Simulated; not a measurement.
The gradient vanishes at this geometry of GeBr2 (point group D∞h).

```xyz
3

Ge     0.0000     0.0000     0.0000
Br     0.0000     0.0000     2.4751
Br     0.0000     0.0000    -2.4751
```
Charge 0, spin multiplicity 1.

Task: Minimum or saddle, according to PBE0/def2-TZVP, restricted?

Result: Saddle of order 2, 129i, 129i cm⁻¹. Vibrational wavenumbers (cm⁻¹): 129i, 129i, 186, 240. The lowest imaginary mode moves mainly Ge1, Br2, Br3. Stepping along it and relaxing lowers the energy by 147.8 kJ/mol: the bonds are kept, in a shape that is bent, 101° (that point against this one: Br–Ge 2.34 against 2.48 Å; sorted bond angles differing by up to 79°), and the point group is then C2v (minimum).
